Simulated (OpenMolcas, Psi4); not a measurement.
## CH4FOSi (SMILES [CH2][SiH](O)F): the energy, rung by rung

CH4FOSi: 8 atoms, total charge 0, spin state doublet. As SMILES, `[CH2][SiH](O)F`. Geometry: relaxed at PBE0-D4/def2-TZVP. This is one conformer, not always the lowest.

```xyz
8

C    -1.1379    0.5004    0.2127
Si    0.3683   -0.2753   -0.4832
O     1.3552   -0.8750    0.6717
F     1.1145    0.8551   -1.3323
H    -1.4963    1.4745   -0.1051
H    -1.7677   -0.0034    0.9398
H     0.1023   -1.4103   -1.3892
H     1.5539   -0.3233    1.4298
```

Quantity: the energy change with the C1–Si2 bond stretched from 1.832 to 2.106 Å, in eV. The values are calculated.

```json
{"level": "USVWN5/def2-SVP", "kind": "LDA", "program": "OpenMolcas", "value (eV)": "0.54", "less CCSD(T)/def2-SVP": "+0.05"}
{"level": "U-r2SCAN/def2-SVP", "kind": "meta-GGA", "program": "OpenMolcas", "value (eV)": "0.50", "less CCSD(T)/def2-SVP": "+0.01"}
{"level": "UM06-L/def2-SVP", "kind": "meta-GGA", "program": "OpenMolcas", "value (eV)": "0.53", "less CCSD(T)/def2-SVP": "+0.04"}
{"level": "UTPSS/def2-SVP", "kind": "meta-GGA", "program": "OpenMolcas", "value (eV)": "0.44", "less CCSD(T)/def2-SVP": "-0.05"}
{"level": "UB3LYP/def2-SVP", "kind": "global hybrid", "program": "OpenMolcas", "value (eV)": "0.48", "less CCSD(T)/def2-SVP": "-0.01"}
{"level": "UBHLYP/def2-SVP", "kind": "global hybrid", "program": "OpenMolcas", "value (eV)": "0.56", "less CCSD(T)/def2-SVP": "+0.07"}
{"level": "UMP2/def2-SVP", "kind": "perturbation theory", "program": "Psi4", "value (eV)": "0.52", "less CCSD(T)/def2-SVP": "+0.03", "CPU time (all runs)": "8.4 s"}
{"level": "ROCCSD(T)/def2-SVP", "kind": "coupled cluster or CI", "program": "OpenMolcas", "value (eV)": "0.49", "less CCSD(T)/def2-SVP": "0.00"}
```

Differences are taken from ROCCSD(T)/def2-SVP for orientation; it has basis-set and higher-order errors of its own. The first shape isn't each level's own minimum. The values span 0.44 to 0.56 eV. Times are those of the runs behind each value, whatever else they computed, on shared processors of several kinds: orders of magnitude only.

Hardware used for the timed run behind this: one thread of AMD EPYC 7R43 (Zen 3). The host was shared with other jobs.
